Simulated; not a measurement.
A set of 12 reactions (group exchange), with CCSD(T)/CBS values in kJ/mol:

```csv
reaction,ΔE
`[SiH3][Si]1(Cl)C=C1` + `C=CNC` → `Cl[SiH]1C=C1` + `C=CN(C)[SiH3]`,-47.7
`[AlH2][CH]1C=COC1` + `BCCl` → `[AlH2][BH]CCl` + `C1=COCC1`,19.4
`[CH3][AlH][SnH2][OH]` + `N=CO` → `[CH3][AlH][C](=N)O` + `[OH][SnH3]`,50.3
`C=C(N)[SiH2][SiH3]` + `FC1C[SiH2]1` → `F[C@H]1C[Si@H]1[SiH3]` + `C=C(N)[SiH3]`,-10.9
`C=C(F)BC` + `C=CC` → `C=C(C)BC` + `C=CF`,4.2
`CCCOC(=O)OC` + `COC` → `CCCCOC` + `COC(=O)O`,-44.1
`C[O][GeH]([Cl])[SeH]` + `[F][GeH2][F]` → `[F][GeH]([F])[SeH]` + `C[O][GeH2][Cl]`,16.5
`C[SiH2][TeH]` + `CCC` → `CC(C)[TeH]` + `C[SiH3]`,91.7
`BNC[TeH]` + `C[SiH](O)F` → `C[Si](O)(F)[TeH]` + `BNC`,-94.9
`C[N](C)[Ga]([OH])[SH]` + `CCC` → `C[CH](C)[Ga]([OH])[SH]` + `CNC`,51.5
`C=CC[SiH](F)Cl` + GeH₄ → `C=C[CH2][GeH3]` + `F[SiH2]Cl`,23.0
`B[SiH](F)I` + `CC(F)Br` → `F[SiH2]I` + `BCC(F)Br`,-10.0
```

Program: an electronic-structure code. Geometries: PBE0-D4/def2-TZVP. ΔE: electronic, gas phase. CCSD(T)/CBS is the MP2 limit (def2-TZVPP, def2-QZVPP) plus CCSD(T) − MP2 in def2-TZVPP, frozen cores. This one scheme is used for every species. Functionals use def2-TZVPP. B3LYP here is the variant with VWN-RPA as its local correlation; programs differ in this. Elements past krypton have def2 core potentials. For Br, Ga, Ge, I, Se, Sn, Te outer-core shells are correlated without core-valence functions, which leaves a few kJ/mol of doubt a bond. Scalar relativity is left out up to krypton. Each species was taken in one conformer, which may not be the lowest. Close contacts that the SMILES don't draw, and that count in the energies: Cl···B 2.18 Å in `[AlH2][BH]CCl`; I···B 2.62 Å in `B[SiH](F)I`.

Q: Give the mean, mean absolute and largest difference (level minus CCSD(T)/CBS, kJ/mol) for: r2SCAN-D4, PBE0-D4, B3LYP-D4, B2PLYP, PBE, r2SCAN, PBE0, B3LYP, HF/def2-TZVPP, MP2/def2-TZVPP, CCSD/def2-TZVPP, CCSD(T)/def2-TZVPP, SCS-MP2/def2-QZVPP, HF/CBS(def2). (An estimate is asked.)

A: the program gave:
```tsv
level	mean	mean absolute	largest
r2SCAN-D4	3.2	4.8	10.6
PBE0-D4	3.2	5.6	16.9
B3LYP-D4	2.1	2.5	6.6
B2PLYP	0.9	2.5	4.5
PBE	4.2	7.6	26.0
r2SCAN	3.2	4.9	10.9
PBE0	3.0	6.2	18.7
B3LYP	1.8	3.8	9.9
HF/def2-TZVPP	-1.6	8.4	-41.8
MP2/def2-TZVPP	-0.6	3.7	8.6
CCSD/def2-TZVPP	-0.5	2.1	-7.9
CCSD(T)/def2-TZVPP	0.0	1.7	-4.6
SCS-MP2/def2-QZVPP	-1.1	3.7	-9.5
HF/CBS(def2)	-1.7	8.5	-42.8
```

The largest T1 diagnostic in the set is 0.014, for `N=CO` (customary mark 0.02).

CCSD(T)/CBS is a level of theory with its own doubt, and the functionals carry their triple-zeta basis error, so these figures describe this set and don't rank the functionals.

Wall-clock times of runs on species here (5 to 18 atoms): PBE0-D4/def2-TZVPP single point (47 runs), 0.7 to 9.5 s each on 2 to 4 threads, plus one NVIDIA H100 GPU for 5 of the runs; B3LYP-D4/def2-TZVPP single point (47 runs), 0.9 to 14 s each on 2 to 4 threads, plus one NVIDIA H100 GPU for 5 of the runs; CCSD(T)/def2-TZVPP single point (47 runs), 2.8 s to 14 min each on 2 to 4 threads, plus one NVIDIA H100 GPU for 6 of the runs; PBE0-D4/def2-TZVP vibrational analysis (33 runs), 17 s to 3.8 min each on 2 to 4 threads. They ran on various AMD EPYC, Arm Neoverse and Intel Xeon processors (where recorded). Some hosts and some GPUs were shared, and the program was a development build.
